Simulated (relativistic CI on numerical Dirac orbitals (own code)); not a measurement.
Radial Dirac CI calculation of C2+.

Command:

```sh
python run_levels.py task.json out
```

Input:

```
atom C  Z=6  charge=2  electrons=4
nucleus A=12  rms_radius_fm=3.2113
hamiltonian dirac-coulomb  breit=on  qed=on  c_scale=0.8
orbitals kli  potential=per-configuration
slater_scale 1
correlation none
mixing on
grid step=0.0125 r_max=24.9
scf mixing=0.4 start=green max_iterations=150 tolerance=2e-08 node_fill=0.05
configurations
  [He] 2s2
end
```

Output:

```
SCF 1: [He] 2s2
 iter      energy (Ha)   residual   last orbital (Ha)
    1       -36.239842   5.73e-01     -2.10233
    2       -36.375868   3.15e-01     -1.89860
    3       -36.433618   4.12e-03     -1.68976
    4       -36.433641   3.04e-03     -1.69229
    5       -36.433656   6.07e-05     -1.69031
    6       -36.433656   5.13e-06     -1.69027
    7       -36.433656   9.63e-07     -1.69028
    8       -36.433656   8.99e-09     -1.69028
orbital energies (Ha): 1s -11.7755  2s -1.6903
configuration averages (Ha): Dirac-Coulomb, Breit, QED
  2s2                            -36.433656    0.004217    0.001734
levels: no., configuration, term, J, E (cm-1), weight
   1 2s2                    1S   0                0.0  1.00
lowest total energy -36.427706 Ha
end: converged
```

Against the reference input this run has: speed of light × 0.8, nuclear radius 3.2113 fm. The reference run ends at -36.419884 Ha with Breit and QED terms. With a changed speed of light or nuclear radius the levels are not those of the real ion, and the QED model is not rescaled.

Run time about 0.057 s of CPU on one thread of Neoverse-N1 (shared host).
